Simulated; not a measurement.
Relaxation of OsCpCl(PF3)2 (C₅H₅ClF₆OsP₂) (charge 0, singlet) with RKS PBE-D4/def2-SVP.

Positions (Å) and forces (eV/Å) at step 17 of 17:

```xyz
20
step=17 energy=-55084.7079 eV
Os    0.288    0.035   -0.259    0.008    0.001   -0.009
C     0.962   -1.143    1.560   -0.003    0.000    0.003
C    -0.457   -0.834    1.630    0.000    0.001    0.003
C    -0.598    0.597    1.684   -0.001    0.002    0.001
C     0.733    1.180    1.650    0.002   -0.002    0.000
C     1.671    0.101    1.562    0.000    0.001    0.001
H     1.408   -2.143    1.518    0.001   -0.001    0.000
H    -1.272   -1.566    1.689    0.000   -0.001    0.000
H    -1.543    1.146    1.786   -0.001    0.000    0.001
H     0.979    2.247    1.683    0.000    0.001   -0.001
H     2.754    0.213    1.433    0.000    0.000   -0.001
Cl    2.238    0.328   -1.671    0.001    0.000   -0.001
P    -0.735    1.570   -1.463   -0.011    0.012   -0.010
F    -0.171    3.073   -1.443   -0.003   -0.010    0.005
F    -2.257    1.932   -1.079    0.010   -0.002   -0.007
F    -0.935    1.413   -3.045    0.000    0.000    0.016
P    -0.521   -1.577   -1.516   -0.016   -0.021   -0.007
F     0.131   -2.073   -2.892   -0.005    0.004    0.016
F    -2.041   -1.487   -2.038    0.012    0.003    0.002
F    -0.634   -3.011   -0.787    0.007    0.013   -0.010
```

In the def2 sets Os takes a core potential; there is no spin–orbit coupling.

Run time: the PBE-D4/def2-SVP relaxation behind this (20 atoms in its input) took 2.3 min on 6 threads of Intel Xeon at 2.5 GHz. Command: `dft run in.yaml --threads 6 --pin off --events-out ev --progress --plain --max-ram 7833MiB`. The host was shared with other jobs. The program was a development build.
